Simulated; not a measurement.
Fl, 114 electrons, occupied as [Rn] 5f14 6d10 7p4 (a chosen configuration; the ground configuration is not known). Calculated with a radial shooting solver on a logarithmic mesh with Libxc functionals: scalar-relativistic Kohn-Sham, PBE, spin-unpolarised, spherical densities, finite nucleus; Fermi nuclear charge, rms radius 6.1 fm (estimated from 0.836 A^(1/3) + 0.57 fm).

X-ray form factor f0, the Fourier transform of the density (f0(0) = 114):

sin(theta)/lambda (1/angstrom)  f0 (electrons)
0.05                                   112.253
0.1                                    107.986
0.15                                   102.793
0.2                                     97.497
0.25                                    92.320
0.3                                     87.328
0.4                                     78.145
0.5                                     70.280
0.6                                     63.682
0.8                                     53.340
1                                       45.609
1.25                                    38.501
1.5                                     33.303
2                                       25.570

Time and hardware: the run behind this took 0.25 s on one thread (processor not recorded).
